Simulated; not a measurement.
Task: Name a neutral molecule of C, Ge and H with zero-point energy (PBE0-D4/def2-TZVP) between 304 and 320 kJ/mol and HOMO energy (PBE0/def2-TZVPP) between -8.55 and -8.25 eV (PBE0-D4/def2-TZVP geometry).

Result: `[CH3][GeH]([CH3])[CH3]` (308.4 kJ/mol, -8.28 eV). Other molecules can fit too; these were computed, each in one conformer that needn't be the lowest.

Wall time of a run on this molecule: PBE0-D4/def2-TZVP vibrational analysis, 2.5 min. It ran on 4 threads of Intel Xeon Platinum 8488C. Shared host; development build.
